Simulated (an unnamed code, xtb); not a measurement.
## Relative energy of two structures of CH2F2Si2

Structure a is a singlet given by its coordinates and structure b is `F[Si]/C=[SiH]/F`, a singlet. Both are isolated molecules in the gas phase, relaxed with r2SCAN-D4/def2-SVP; the shapes shown needn't be the lowest conformers.

a (Å):

```yaml
atoms:
  - { symbol: C, position_ang: [-0.7570, 0.2881, -1.1168] }
  - { symbol: F, position_ang: [1.1687, 1.1551, 0.5009] }
  - { symbol: F, position_ang: [1.2200, -1.4263, 0.1472] }
  - { symbol: Si, position_ang: [0.2056, -0.1808, 0.3417] }
  - { symbol: Si, position_ang: [-0.2255, 1.8655, -1.5793] }
  - { symbol: H, position_ang: [-0.4720, -0.4097, 1.6370] }
  - { symbol: H, position_ang: [-1.5255, -0.3552, -1.5633] }
```

Close contacts (Å): C1–Si4 1.81, C1–Si5 1.73, F2–Si4 1.65, F3–Si4 1.62, Si4–Si5 2.84, C1–H7 1.10, Si4–H6 1.48.

b (Å):

```csv
atom,x (Å),y (Å),z (Å)
C,-0.5013,-1.6278,-1.4453
F,-1.0918,-0.4825,0.9010
F,-1.7019,-0.0494,-3.6368
Si,-0.2458,-1.8180,0.3746
Si,-1.4118,-0.3190,-2.0685
H,-0.0599,-2.3681,-2.1258
H,-2.0757,0.7643,-1.3242
```

Question: Estimate E(b) − E(a) at the level CCSD(T)/def2-SVP + ΔMP2/def2-TZVPP.

Answer: Calculated at CCSD(T)/def2-SVP + ΔMP2/def2-TZVPP: E(b) − E(a) = +0.806 eV, so structure a lies lower.

How the difference moves with the method:

| level | geometry | E(b) − E(a) (eV) | departure from the last row (eV) | job, with rough time for the two |
| --- | --- | --- | --- | --- |
| r2SCAN-D4/def2-SVP | r2SCAN-D4/def2-SVP | +0.718 | −0.087 | optimisation, 26 s |
| HF/def2-SVP | r2SCAN-D4/def2-SVP | +0.864 | +0.059 | part of the CCSD(T) run |
| MP2/def2-SVP | r2SCAN-D4/def2-SVP | +0.859 | +0.054 | part of the CCSD(T) run |
| CCSD(T)/def2-SVP | r2SCAN-D4/def2-SVP | +0.858 | +0.052 | single point |
| CCSD(T)/def2-SVP + ΔMP2/def2-TZVPP | r2SCAN-D4/def2-SVP | +0.806 |  | single point, 13 s |

None of the levels shown reverses the order. The largest departure from CCSD(T)/def2-SVP + ΔMP2/def2-TZVPP is that of r2SCAN-D4/def2-SVP, 0.087 eV. Levels run at GFN2-xTB geometries aren't shown. The last row adds to CCSD(T) the change of the MP2 difference between the two basis sets, here −0.052 eV.

With harmonic frequencies from r2SCAN-D4/def2-SVP (ideal gas, rigid rotor, one conformer each, 298.15 K, 1 atm): on the last row, ΔE + ΔZPE = +0.790, ΔH = +0.800, ΔG = +0.778 eV.

The correlated steps freeze 13 core orbitals. Mirror images aren't counted in ΔG. Run with the unnamed code; the last row on 1 thread of AMD EPYC 9R45 96-Core Processor (Zen 5) on a shared host.

Cost: 14 timed runs behind this (inputs of 7 atoms), on one thread of AMD EPYC 9R45 (Zen 5). The machines were shared with other jobs. The unnamed code was a development build.
